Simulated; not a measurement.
The hafnium ion Hf2+, 70 electrons, occupied as [Xe] 4f14 5d2.

All-electron calculation, Dirac Kohn-Sham, PBEsol, spin-unpolarised, spherical densities, finite nucleus; open shells are shared between the two j in proportion to 2j + 1; Fermi nuclear charge, rms radius 5.347 fm. Program: a radial shooting solver on a logarithmic mesh with Libxc functionals.

Energy parts (hartree):
total: -15090.2289
kinetic: 16871.6742
electron-nucleus: -37541.5024
Hartree: 5884.3026
exchange-correlation: -304.7033

Orbitals (lengths in bohr, moments of r in powers of bohr):
orbital,occ.,eigenvalue (hartree),<r^2>
1s1/2,2,-2394.913,0.0004955
2s1/2,2,-409.8060,0.007588
2p1/2,2,-391.5370,0.005434
2p3/2,4,-347.7645,0.006640
3s1/2,2,-93.78974,0.04972
3p1/2,2,-85.66720,0.04573
3p3/2,4,-76.28805,0.05240
3d3/2,4,-62.49619,0.04081
3d5/2,6,-60.44976,0.04265
4s1/2,2,-19.32444,0.2479
4p1/2,2,-15.99439,0.2568
4p3/2,4,-13.84493,0.2934
4d3/2,4,-8.36265,0.3245
4d5/2,6,-7.96896,0.3387
4f5/2,6,-1.20711,0.5802
4f7/2,8,-1.14295,0.6046
5s1/2,2,-3.01042,1.452
5p1/2,2,-2.06672,1.815
5p3/2,4,-1.77954,2.137
5d3/2,0.8,-0.62622,5.056
5d5/2,1.2,-0.60474,5.358

The highest occupied level is 5d5/2 at -16.456 eV. The electron density at the nucleus is 1.207e+06 e/bohr^3. For comparison, the ionisation energy in NIST's Atomic Spectra Database is 22.55 eV (theoretical). In exact Kohn-Sham theory the highest level is minus the ionisation energy, but local and semilocal functionals leave it too shallow, through self-interaction and a potential that decays too fast; potentials with the right tail come closer. The density falls to 0.001 e/bohr^3 at r = 3.71 bohr.

Beside tabulated values, note that spin-unpolarised runs miss the spin-polarisation part of the exchange energy of open shells.

Cost: the run behind this needed 0.24 s of wall time on one thread (processor not recorded).
